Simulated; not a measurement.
Molecule: C$_{3}$H$_{9}$S, charge 1, multiplicity 1. SMILES: CCC[SH2+]
Coordinates optimised at B3LYP-D3(BJ)/def2-TZVP:
```
C
H 1 1.0925
H 1 1.0929 2 107.53
C 1 1.5233 2 109.94 3 119.50
H 4 1.0879 1 113.57 2 -175.33
H 4 1.0908 5 109.88 1 127.04
C 1 1.5303 2 109.97 3 -119.59
H 7 1.0891 1 109.60 2 59.47
H 7 1.0906 8 107.92 1 121.39
H 7 1.0907 8 107.90 9 117.10
S 4 1.8546 5 107.50 6 111.69
H 11 1.3520 4 99.46 5 54.34
H 11 1.3529 12 94.00 4 101.84
```
Charge +1, spin multiplicity 1.

### Question
Give the harmonic wavenumbers at B3LYP-D3(BJ)/def2-TZVP (finite differences of forces, unscaled).

### Answer
101, 167, 212, 242, 331, 618, 723, 774, 792, 904, 924, 1021, 1117, 1134, 1200, 1250, 1284, 1332, 1370, 1427, 1466, 1492, 1498, 1509, 2617, 2629, 3038, 3050, 3075, 3079, 3117, 3129, 3149 cm⁻¹. Zero-point energy 71.1 kcal/mol.

### Question
From these and the geometry, give the ideal-gas thermochemistry at 298.15 K and 1 atm (rigid rotor, harmonic oscillator).

### Answer
Point group C1, rotational symmetry number 1. Rotational constants 21.94, 2.319, 2.213 GHz. S(trans) 38.95, S(rot) 25.46, S(vib) 12.80, S(elec, spin only) 0.00, S 77.2 cal/(mol K). H(298) - H(0) 4.54 kcal/mol; G - E(el) 52.7 kcal/mol.
